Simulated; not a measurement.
Results of a calculation; reference values are marked as such.
All-electron atom: In6+ in [Ar] 3d10 4s2 4p(1/2: 1, 3/2: 4) 4d(3/2: 4, 5/2: 4) (not the ground configuration).

Level of theory: Dirac Kohn-Sham, PBE, spin-unpolarised, spherical densities, finite nucleus; Fermi nuclear charge, rms radius 4.6156 fm (a radial shooting solver on a logarithmic mesh with Libxc functionals).

Energy parts (eV):
total: -159742.848
kinetic: 167850.604
electron-nucleus: -383638.796
Hartree: 60308.908
exchange-correlation: -4263.564

Orbitals (lengths in bohr, moments of r in powers of bohr; <r^-3> diverges for s and p1/2; r(max) is where P^2 peaks):
[
 {"orbital": "1s1/2", "occ.": "2", "eigenvalue (eV)": "-27833.55", "r(max)": "0.01922", "<r^-3>": "-"},
 {"orbital": "2s1/2", "occ.": "2", "eigenvalue (eV)": "-4248.551", "r(max)": "0.1087", "<r^-3>": "-"},
 {"orbital": "2p1/2", "occ.": "2", "eigenvalue (eV)": "-3968.799", "r(max)": "0.08383", "<r^-3>": "-"},
 {"orbital": "2p3/2", "occ.": "4", "eigenvalue (eV)": "-3757.867", "r(max)": "0.08826", "<r^-3>": "4020"},
 {"orbital": "3s1/2", "occ.": "2", "eigenvalue (eV)": "-883.3353", "r(max)": "0.3156", "<r^-3>": "-"},
 {"orbital": "3p1/2", "occ.": "2", "eigenvalue (eV)": "-770.4081", "r(max)": "0.3019", "<r^-3>": "-"},
 {"orbital": "3p3/2", "occ.": "4", "eigenvalue (eV)": "-732.2450", "r(max)": "0.3121", "<r^-3>": "740.9"},
 {"orbital": "3d3/2", "occ.": "4", "eigenvalue (eV)": "-532.5591", "r(max)": "0.2564", "<r^-3>": "115.6"},
 {"orbital": "3d5/2", "occ.": "6", "eigenvalue (eV)": "-524.7324", "r(max)": "0.2593", "<r^-3>": "108.3"},
 {"orbital": "4s1/2", "occ.": "2", "eigenvalue (eV)": "-209.8350", "r(max)": "0.7642", "<r^-3>": "-"},
 {"orbital": "4p1/2", "occ.": "1", "eigenvalue (eV)": "-172.0958", "r(max)": "0.7903", "<r^-3>": "-"},
 {"orbital": "4p3/2", "occ.": "4", "eigenvalue (eV)": "-164.9643", "r(max)": "0.8134", "<r^-3>": "138.9"},
 {"orbital": "4d3/2", "occ.": "4", "eigenvalue (eV)": "-104.6216", "r(max)": "0.8873", "<r^-3>": "16.46"},
 {"orbital": "4d5/2", "occ.": "4", "eigenvalue (eV)": "-103.5282", "r(max)": "0.8953", "<r^-3>": "15.33"}
]

The highest occupied level is 4d5/2 at -103.53 eV. The density falls to 0.001 e/bohr^3 at r = 2.56 bohr. Summed over all electrons, <r^2> = 18.53 bohr^2, which gives a Langevin (diamagnetic) susceptibility term of -14.7 x 10^-6 cm^3/mol. The electron density at the nucleus is 1.747e+05 e/bohr^3.

Time and hardware: the calculation behind this took 0.13 s on one thread (processor not recorded).
